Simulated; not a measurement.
Species: the fermium ion Fm45+. Configuration: [Kr] 4d10 4f9.

Method: scalar-relativistic Kohn-Sham, SCAN, spin-polarised, spherical densities, finite nucleus; open shells are filled with parallel spins first (spin-orbit coupling, left out, can overturn this in heavy ions); meta-GGA in the generalised Kohn-Sham scheme; Fermi nuclear charge, rms radius 5.89 fm (estimated from 0.836 A^(1/3) + 0.57 fm); computed with a radial shooting solver on a logarithmic mesh with Libxc functionals.

Energy parts (eV):
total: -911072.64
kinetic: 1119829.45
electron-nucleus: -2241324.55
Hartree: 223357.38
exchange-correlation: -12934.92

Orbitals (lengths in bohr, moments of r in powers of bohr; <r^-3> diverges for s and p1/2; r(max) is where P^2 peaks):
orbital,occ.,eigenvalue (eV),r(max),<r^-3>,<r^2>
1s down,1,-144585.5,0.006917,-,0.0002049
1s up,1,-144585.5,0.006917,-,0.0002049
2s up,1,-29480.83,0.04221,-,0.003022
2s down,1,-29480.22,0.04221,-,0.003022
2p up,3,-24058.83,0.03706,68430,0.002841
2p down,3,-24058.24,0.03706,68440,0.002841
3s up,1,-9003.349,0.1201,-,0.01928
3s down,1,-8995.461,0.1200,-,0.01925
3p up,3,-7517.954,0.1249,17310,0.02140
3p down,3,-7508.507,0.1248,17360,0.02136
3d up,5,-6396.441,0.1027,1766,0.01794
3d down,5,-6388.244,0.1026,1770,0.01789
4s up,1,-3638.679,0.2630,-,0.08328
4s down,1,-3623.662,0.2631,-,0.08349
4p up,3,-3133.082,0.2830,5178,0.09698
4p down,3,-3119.321,0.2832,5148,0.09730
4d up,5,-2693.696,0.2824,507.8,0.1008
4d down,5,-2679.701,0.2827,504.4,0.1013
4f up,7,-2275.639,0.2362,122.9,0.08799
4f down,2,-2258.942,0.2364,122.4,0.08855

The highest occupied level is 4f down at -2258.9 eV. Summed over all electrons, <r^2> = 2.923 bohr^2, which gives a Langevin (diamagnetic) susceptibility term of -2.31 x 10^-6 cm^3/mol. The spin density at the nucleus is -205.7 e/bohr^3 (1s -0.1, 2s -61.0, 3s -434.3, 4s 289.8). Spin moment in Bohr magnetons: 5. The density falls to 0.001 e/bohr^3 at r = 0.90 bohr. The electron density at the nucleus is 1.365e+07 e/bohr^3 (large components only). For comparison, the ionisation energy in NIST's Atomic Spectra Database is 2210 eV (theoretical). In exact Kohn-Sham theory the highest level is minus the ionisation energy, but local and semilocal functionals leave it too shallow, through self-interaction and a potential that decays too fast; potentials with the right tail come closer.

Cost: the calculation behind this took 0.22 s of wall time on one thread (processor not recorded).
